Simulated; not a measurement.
Relaxations of different proposals for one formula. F3H5Si3, drawn as F[SiH2][Si](F)(F)[SiH3]. Multiplicity 1 throughout.

Start A:

```xyz
11

F     -3.7927     0.0170    -0.0118
Si    -1.8756     0.0300     0.0205
Si     0.0005     0.0112    -0.0506
F      0.1679     1.9202    -0.0381
F     -0.0138    -2.0051    -0.0329
Si     1.9394     0.0372     0.0224
H     -1.8193     1.4733    -0.1023
H     -1.9348    -1.4421     0.1653
H      1.9400    -1.4899     0.0176
H      2.0066     1.5038    -0.0330
H      3.3816    -0.0556     0.0429
```
Charge 0, spin multiplicity 1.

Level of theory: PBE0/def2-TZVP, restricted.

```tsv
	start	first stationary point	final structure	point group; torsions F1-Si2-Si3-Si6, Si2-Si3-Si6-H9 (°)	ΔE (kcal/mol)
A	flat 2D drawing with 0.05 A of noise	minimum	same bonds	Cs; 180, -180	0.5
B	torsions set: F1-Si2-Si3-Si6 = -60 deg, Si2-Si3-Si6-H9 = 180 deg	minimum	same bonds	C1; -48, -177	0.0
C	force-field geometry of the drawing	minimum	same bonds	C1; -48, 62	0.0
D	torsions set: F1-Si2-Si3-Si6 = 120 deg, Si2-Si3-Si6-H9 = -120 deg	minimum	same bonds	C1; 48, -62	0.0
E	torsions set: F1-Si2-Si3-Si6 = 180 deg, Si2-Si3-Si6-H9 = -60 deg	minimum	same bonds	Cs; 180, -60	0.5
```

ΔE is the electronic energy of the final structure above the lowest one found. Bonds are judged by distance (1.2 times the sum of covalent radii, 1.32 for bridging hydrogen, 1.5 where pieces are held stiffly; atoms across a flat four-ring of two O, N, S or halogen bridges, and doubly bridged s-block atoms, are not joined). These are local relaxations, not a global search.
